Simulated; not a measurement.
`[NH2][Ga]([F])[F]` + `C[SeH]` → `C[Se][Ga]([F])[F]` + NH₃ at 400 K and 1 bar (ligand exchange at a Ga–N bond).

Program: an electronic-structure code. Geometries: PBE0-D4/def2-TZVP. ΔE: electronic, gas phase. CCSD(T)/CBS is the MP2 limit (def2-TZVPP, def2-QZVPP) plus CCSD(T) − MP2 in def2-TZVPP, frozen cores. This one scheme is used for every species. For Ga, Se outer-core shells are correlated without core-valence functions, which leaves a few kJ/mol of doubt a bond. Scalar relativity is left out up to krypton. One conformer a species, not always the lowest.

| species | CCSD(T)/CBS energy (Eh) | H − E (kJ/mol) | S (J/(mol·K)) |
| --- | --- | --- | --- |
| `[NH2][Ga]([F])[F]` | -2179.54122 | 104.6 | 348.2 |
| `C[SeH]` | -2441.15625 | 135.4 | 284.5 |
| `C[Se][Ga]([F])[F]` | -4564.21286 | 146.0 | 431.0 |
| NH₃ | -56.50880 | 104.2 | 203.1 |

H − E and S are ideal-gas, rigid-rotor, harmonic terms from PBE0-D4/def2-TZVP, for one conformer and one mirror image of each species. 1 Eh = 2625.50 kJ/mol, R = 8.31446 J/(mol·K).

Task: By hand: ΔE, ΔH, ΔS and ΔG.

Result: ΔE = (-4564.21286) + (-56.50880) − (-2179.54122) − (-2441.15625) = -0.02419 Eh = -63.5 kJ/mol. Δ(H − E) = 146.0 + 104.2 − 104.6 − 135.4 = 10.2, so ΔH = -53.3 kJ/mol. ΔS = 431.0 + 203.1 − 348.2 − 284.5 = 1.4 J/(mol·K). ΔG = -53.3 − 400 × (1.4)/1000 = -53.9 kJ/mol.

Task: By hand: the equilibrium constant, and the temperature at which ΔG would vanish if ΔH and ΔS stayed fixed.

Result: log₁₀ K = −ΔG/(RT ln 10) = 7.0. ΔH and −TΔS have one sign here, so there is no such temperature. One of them is within its doubt of zero, so this could turn.

The number of gas molecules stays the same, so ΔS is small and ΔH decides. A doubt of 5 kJ/mol in ΔE shifts log₁₀ K by 0.7 here. Other conformers and mirror images would add mixing entropy, several J/(mol·K) or more a flexible species. Modes under 60 cm⁻¹, often nearly free rotors, make the harmonic entropy too high. These are equilibria of isolated gas molecules and say nothing of rates. Largest T1 diagnostic: 0.014 (customary marks: 0.02 for closed shells, 0.045 for open ones).

Wall-clock times of runs on species here (4 to 8 atoms): PBE0-D4/def2-TZVPP single point (4 runs), 0.46 to 4.6 s each on 2 to 4 threads; CCSD(T)/def2-QZVPP single point, 10 s on 2 threads; PBE0-D4/def2-TZVP relaxation (4 runs), 2.4 to 43 s each on 2 to 4 threads; MP2/def2-QZVPP single point (3 runs), 9.5 to 27 s each on 2 to 4 threads; CCSD(T)/def2-TZVPP single point (4 runs), 1.6 s to 5 min each on 2 to 4 threads; PBE0-D4/def2-TZVP vibrational analysis (4 runs), 7.5 s to 3 min each on 2 to 4 threads. They ran on AMD EPYC 7R13 or Arm Neoverse V1 (where recorded). Some hosts were shared, so the times are rough. The program was a development build.
